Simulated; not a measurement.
A set of 12 reactions (isomerisation), with CCSD(T)/CBS values in kJ/mol:

| reaction | ΔE |
| --- | --- |
| `COC=C(O)O` → `COCOC=O` | -63.3 |
| `C[O][Zr]([O]C)([N](C)C)[N](C)C` → `CC(C)[NH][Zr]([OH])([OH])[NH]C(C)C` | -195.2 |
| `[TeH][SiH]1CO1` → `O[SiH]1C[Te]1` | -153.5 |
| `[CH2]1O[CH2][AlH]1` → `[CH3][AlH][CH]=O` | -93.7 |
| `C=NB(O)F` → `OC1(F)BN1` | 389.6 |
| `CN=C=C=N` → `N=C1CC1=N` | -1.6 |
| `C=CCCCC` → `CC(C)=C(C)C` | -5.1 |
| `CN1COC1F` → `CC(N)(F)C=O` | -106.3 |
| `[CH3][SnH2][SiH2]N` → `C[NH][SnH2][SiH3]` | 113.8 |
| `N[SiH]1NCN1` → `N=C(N)[SiH2]N` | 101.5 |
| `C[N](C)[GaH]`• → `C[CH2][Ga][NH2]`• | -94.8 |
| `FC(F)[SiH2][SiH3]` → `F[SiH2]C[SiH2]F` | -456.4 |

Isolated molecules relaxed with PBE0-D4/def2-TZVP; ΔE leaves out vibrations. CBS: MP2 limit from def2 TZ/QZ plus the TZ coupled-cluster correction, frozen cores. DFT in def2-TZVPP. B3LYP here is the variant with VWN-RPA as its local correlation; programs differ in this. No spin–orbit coupling; open shells (•) take unrestricted orbitals. def2 core potentials past Kr. For Ga, Sn, Te, Zr outer-core shells are correlated without core-valence functions, which leaves a few kJ/mol of doubt a bond. Scalar relativity is left out up to krypton. One conformer a species, not always the lowest. Close contacts that the SMILES don't draw, and that count in the energies: Al···O 2.40 Å in `[CH2]1O[CH2][AlH]1`.

Q: Give the mean, mean absolute and largest difference (level minus CCSD(T)/CBS, kJ/mol) for: PBE-D4, r2SCAN-D4, PBE0-D4, B3LYP-D4, ωB97X-V, ωB97M-V, PBE, PBE0, B3LYP, HF/def2-TZVPP, MP2/def2-TZVPP, CCSD/def2-TZVPP, CCSD(T)/def2-TZVPP, HF/CBS(def2). (Estimate.)

A: Computed: 
| level | mean | mean absolute | largest |
| --- | --- | --- | --- |
| PBE-D4 | 5.8 | 18.1 | 57.5 |
| r2SCAN-D4 | 3.1 | 9.7 | 22.8 |
| PBE0-D4 | 5.0 | 13.0 | 37.8 |
| B3LYP-D4 | 5.0 | 11.7 | 33.0 |
| ωB97X-V | 3.1 | 12.4 | 27.6 |
| ωB97M-V | 1.4 | 6.0 | -14.6 |
| PBE | 6.3 | 18.3 | 57.4 |
| PBE0 | 5.4 | 12.9 | 37.7 |
| B3LYP | 5.8 | 12.6 | 40.7 |
| HF/def2-TZVPP | 4.1 | 14.1 | 37.1 |
| MP2/def2-TZVPP | -2.0 | 5.1 | -18.7 |
| CCSD/def2-TZVPP | 2.6 | 5.5 | 12.5 |
| CCSD(T)/def2-TZVPP | 2.2 | 5.1 | 12.3 |
| HF/CBS(def2) | 4.1 | 14.7 | 38.6 |

The largest T1 diagnostic in the set is 0.016, for `C[N](C)[GaH]`• (customary mark 0.045).

CCSD(T)/CBS is a level of theory with its own doubt, and the functionals carry their triple-zeta basis error, so these figures describe this set and don't rank the functionals.

Wall-clock times of runs on species here (8 to 29 atoms): PBE-D4/def2-TZVPP single point (24 runs), 1.6 to 14 s each on 2 to 10 threads, plus one NVIDIA H100 GPU for 4 of the runs; r2SCAN-D4/def2-TZVPP single point (24 runs), 2.9 to 19 s each on 2 to 10 threads, plus one NVIDIA H100 GPU for 4 of the runs; wB97M-V/def2-TZVPP single point (24 runs), 4.5 to 35 s each on 2 to 10 threads, plus one NVIDIA H100 GPU for 4 of the runs; PBE0-D4/def2-TZVP vibrational analysis (8 runs), 90 s to 3.2 min each on 2 to 4 threads. They ran on various AMD EPYC, Arm Neoverse and Intel Xeon processors (where recorded). Some hosts and some GPUs were shared, so the times are rough. The program was a development build.
